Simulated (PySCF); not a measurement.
Static response to an electric field

Compound: C4H8GeO.
Structure used (GFN2-xTB), in Å, numbered top down from 1:
```
atom  x, y, z in Å
C1    -2.1093   -1.2649   -0.3315
C2    -1.7423   -0.0598    0.0846
C3    -0.3549    0.3921    0.1624
C4    -0.0411    1.6158    0.5888
O5     0.5626   -0.5296   -0.2318
Ge6    2.3069   -0.3840   -0.2893
H7    -3.1425   -1.5629   -0.3749
H8    -1.3788   -1.9922   -0.6429
H9    -2.4755    0.6704    0.3977
H10    0.9866    1.9411    0.6425
H11   -0.8009    2.3121    0.8908
H12    2.6473   -1.7381   -0.8046
H13    2.8440   -0.1223    1.0886
H14    2.6972    0.7220   -1.2274
```

Level: wB97X-D/def2-SVPD (PySCF), static field, nuclei fixed, core orbitals frozen in the response. The polarisability tensor in these axes (au):

```
x   92.36  9.92  1.65
y    9.92 95.14 11.73
z    1.65 11.73 65.43
```

**Question.** Give the principal values, the mean and the anisotropy Δα = √{½[(α1 − α2)² + (α2 − α3)² + (α1 − α3)²]}.

**Answer.** Principal values 61.26, 85.38 and 106.30 au; mean 84.31 au = 12.49 Å³ = 13.90 × 10⁻⁴⁰ C²·m²/J; Δα = 39.04 au (46 % of the mean).

**Question.** What is the dipole moment, and where does it point?

**Answer.** (1.01, 0.20, 0.01) D, 1.03 D in size, pointing from the negative to the positive side. Measured along this direction, the outermost atoms are H7 at the negative end and H13 and H14 at the positive end.

**Question.** In a dilute gas of rigid molecules at 350 K, how does the orientational term μ²/3kT compare with the electronic polarisability?

**Answer.** In Gaussian units μ²/3kT = 7.38 Å³ against 12.49 Å³, a ratio of 0.59; the Debye molar polarisation (4π/3)N_A(α + μ²/3kT) is 50.1 cm³/mol, leaving out the vibrational part.

**Question.** What molar refraction does this α imply?

**Answer.** Lorentz–Lorenz: R = (4π/3)N_A α = 2.5225 cm³/(mol·Å³) × 12.49 Å³ = 31.5 cm³/mol, in the limit of long wavelengths.

**Question.** Sum over states: ᾱ = Σ f/ω², ω in Eh. What share falls to these 8 lowest TDDFT singlets (eV, f)? 5.69, 0.4378; 6.10, 0.0019; 6.75, 0.0148; 6.95, 0.1863; 7.15, 0.0069; 7.20, 0.0001; 7.29, 0.0010; 7.69, 0.0610.

**Answer.** They add up to 14.01 au, 16.6 % of the 84.31 au; the largest single term is 10.00 au, from the state at 5.69 eV. Terms in order: 10.00, 0.04, 0.24, 2.86, 0.10, 0.00, 0.01, 0.76 au. Higher excitations give the rest. The strengths listed sum to 0.710.

Isolated species at its GFN2-xTB geometry (one conformer only). The calculation is non-relativistic, for germanium too.

The run behind these numbers computed excited states as well. On one thread, x86-64 server, on a shared host, this took 34 s.

wB97X-D is run here without its empirical dispersion term; that term would change no orbital, density or response property at a fixed geometry.
